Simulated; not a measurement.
Results of a calculation; reference values are marked as such.
Species: the thorium ion Th+. Configuration: [Rn] 6d1 7s2.

Code: a radial shooting solver on a logarithmic mesh with Libxc functionals. Model: scalar-relativistic Kohn-Sham, PBEsol, spin-polarised, spherical densities, finite nucleus; open shells are filled with parallel spins first (spin-orbit coupling, left out, can overturn this in heavy ions); Fermi nuclear charge, rms radius 5.7848 fm.

Energy parts (eV):
| part | energy |
|---|---|
| total | -719106.97 |
| kinetic | 837183.93 |
| electron-nucleus | -1812119.21 |
| Hartree | 267978.67 |
| exchange-correlation | -12150.36 |

Orbitals (lengths in bohr, moments of r in powers of bohr):
orbital  occ.  eigenvalue (eV)   <1/r>      <r>
1s down     1        -109881.9   117.9  0.01411
1s up       1        -109881.9   117.9  0.01411
2s up       1        -20385.22   27.77  0.05925
2s down     1        -20385.20   27.77  0.05925
2p up       3        -17075.88   23.48  0.05487
2p down     3        -17075.87   23.48  0.05487
3s up       1        -5115.102   10.26   0.1528
3s down     1        -5115.095   10.26   0.1528
3p up       3        -4190.548   9.043   0.1565
3p down     3        -4190.540   9.043   0.1565
3d up       5        -3357.684   8.412   0.1422
3d down     5        -3357.672   8.412   0.1422
4s up       1        -1291.268   4.468   0.3319
4s down     1        -1291.254   4.468   0.3319
4p up       3        -988.7648   3.953   0.3566
4p down     3        -988.7515   3.953   0.3566
4d up       5        -674.0695   3.570   0.3707
4d down     5        -674.0537   3.570   0.3707
4f up       7        -337.0594   3.221   0.3702
4f down     7        -337.0423   3.221   0.3702
5s up       1        -290.4145   1.995   0.6975
5s down     1        -290.3663   1.995   0.6975
5p up       3        -198.0785   1.726   0.7848
5p down     3        -198.0338   1.725   0.7848
5d up       5         -98.4422   1.421   0.9288
5d down     5         -98.3998   1.421   0.9287
6s up       1         -53.4304  0.8577    1.533
6s down     1         -53.2190  0.8604    1.528
6p up       3         -30.8249  0.6921    1.865
6p down     3         -30.4388  0.6957    1.857
7s up       1         -10.3334  0.3423    3.679
7s down     1          -9.8921  0.3370    3.728
6d up       1          -9.8137  0.4483    2.837
6d down     0          -9.2668  0.4464    2.859

The highest occupied level is 6d up at -9.814 eV. The electron density at the nucleus is 5.72e+06 e/bohr^3 (large components only). Spin moment in Bohr magnetons: 1. The spin density at the nucleus is -0.912 e/bohr^3 (1s 0.004, 2s -0.294, 3s -0.013, 4s 0.214, 5s -0.052, 6s -8.745, 7s 7.972). The density falls to 0.001 e/bohr^3 at r = 5.08 bohr.

Timing: the calculation behind this needed 0.24 s (wall time) on one thread (processor not recorded).
